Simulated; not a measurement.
Results of a calculation; reference values are marked as such.
No II, 101 electrons, occupied as [Rn] 5f14 7p1 (not the ground configuration). Level of theory: scalar-relativistic Kohn-Sham, PBEsol, spin-polarised, spherical densities, finite nucleus; open shells are filled with parallel spins first (spin-orbit coupling, left out, can overturn this in heavy ions); Fermi nuclear charge, rms radius 5.9 fm (estimated from 0.836 A^(1/3) + 0.57 fm) (a radial shooting solver on a logarithmic mesh with Libxc functionals).

Local quantities along the radius. ELF = 1/(1 + alpha^2) is the electron localisation function; alpha = (tau - tau_W)/tau_unif compares the Pauli kinetic energy density with that of the uniform gas (summed over spins); s = |grad rho|/(2 (3 pi^2)^(1/3) rho^(4/3)) is the reduced gradient. tau is taken from the large components.

| r (bohr) | ELF | alpha | s |
|---|---|---|---|
| 0.001113 | 1.000 | 0.02082 | 0.9087 |
| 0.001317 | 0.999 | 0.02349 | 0.8501 |
| 0.001546 | 0.999 | 0.02670 | 0.8037 |
| 0.001828 | 0.999 | 0.03104 | 0.7641 |
| 0.002146 | 0.999 | 0.03646 | 0.7348 |
| 0.002538 | 0.998 | 0.04410 | 0.7124 |
| 0.002979 | 0.997 | 0.05409 | 0.6988 |
| 0.003524 | 0.995 | 0.06890 | 0.6925 |
| 0.004135 | 0.992 | 0.08935 | 0.6940 |
| 0.004891 | 0.985 | 0.1215 | 0.7032 |
| 0.00574 | 0.972 | 0.1686 | 0.7185 |
| 0.00679 | 0.943 | 0.2467 | 0.7392 |
| 0.007968 | 0.882 | 0.3655 | 0.7585 |
| 0.009426 | 0.760 | 0.5613 | 0.7680 |
| 0.01106 | 0.591 | 0.8311 | 0.7495 |
| 0.01309 | 0.425 | 1.163 | 0.6795 |
| 0.01536 | 0.343 | 1.385 | 0.5595 |
| 0.01816 | 0.354 | 1.351 | 0.4142 |
| 0.02132 | 0.451 | 1.102 | 0.3152 |
| 0.02522 | 0.600 | 0.8166 | 0.2828 |
| 0.02959 | 0.709 | 0.6400 | 0.3085 |
| 0.035 | 0.749 | 0.5783 | 0.3691 |
| 0.04108 | 0.705 | 0.6462 | 0.4353 |
| 0.04859 | 0.561 | 0.8849 | 0.4765 |
| 0.05702 | 0.399 | 1.228 | 0.4341 |
| 0.06746 | 0.354 | 1.350 | 0.2980 |
| 0.07916 | 0.469 | 1.065 | 0.2030 |
| 0.09364 | 0.638 | 0.7526 | 0.2220 |
| 0.1099 | 0.699 | 0.6555 | 0.3118 |
| 0.13 | 0.605 | 0.8083 | 0.4140 |
| 0.1525 | 0.399 | 1.228 | 0.4172 |
| 0.1805 | 0.334 | 1.413 | 0.2508 |
| 0.2118 | 0.506 | 0.9884 | 0.1571 |
| 0.2505 | 0.686 | 0.6771 | 0.2331 |
| 0.294 | 0.697 | 0.6592 | 0.3765 |
| 0.3477 | 0.526 | 0.9486 | 0.5218 |
| 0.4081 | 0.311 | 1.487 | 0.4938 |
| 0.4827 | 0.359 | 1.335 | 0.2764 |
| 0.5665 | 0.577 | 0.8556 | 0.2402 |
| 0.6701 | 0.638 | 0.7530 | 0.3363 |
| 0.7864 | 0.564 | 0.8798 | 0.4291 |
| 0.9303 | 0.474 | 1.053 | 0.4784 |
| 1.092 | 0.461 | 1.082 | 0.4983 |
| 1.291 | 0.502 | 0.9952 | 0.5576 |
| 1.515 | 0.520 | 0.9610 | 0.6886 |
| 1.793 | 0.456 | 1.092 | 0.9248 |
| 2.104 | 0.301 | 1.522 | 1.274 |
| 2.489 | 0.111 | 2.834 | 1.761 |
| 2.92 | 0.031 | 5.573 | 1.994 |
| 3.455 | 0.038 | 5.050 | 1.340 |
| 4.054 | 0.171 | 2.201 | 0.9107 |
| 4.796 | 0.383 | 1.269 | 1.212 |
| 5.628 | 0.401 | 1.223 | 1.898 |
| 6.657 | 0.272 | 1.637 | 3.044 |
| 7.813 | 0.120 | 2.706 | 4.944 |
| 9.242 | 0.029 | 5.772 | 9.065 |
| 10.85 | 0.004 | 15.35 | 18.22 |
| 12.83 | 0.000 | 58.63 | 43.60 |

On this mesh the ELF has minima near r = 0.015, 0.067, 0.18, 0.41, 1.1, 2.9 bohr, which separate the shells, and maxima near 0.035 (0.75), 0.11 (0.70), 0.29 (0.70), 0.67 (0.64), 1.5 (0.52), 5.6 (0.40).

Self-consistent cycle (total energy in hartree, residual of the potential): 1: -36519.01712, 2e+01; 2: -36533.61861, 1e+01; 3: -36533.75338, 2e+00; 4: -36532.78549, 5e-01; 5: -36532.87001, 2e-01; 6: -36532.87517, 1e-02; 7: -36532.87673, 5e-03; 8: -36532.87673, 6e-04; 9: -36532.87674, 8e-05; 10: -36532.87674, 1e-05; 11: -36532.87674, 5e-05; 12: -36532.87674, 3e-05; 13: -36532.87674, 1e-07; 14: -36532.87674, 5e-08; 15: -36532.87674, 1e-08.

Time and hardware: the calculation behind this needed 0.47 s of wall time on one thread of Arm Neoverse N1. The host was shared, so the time is rough.
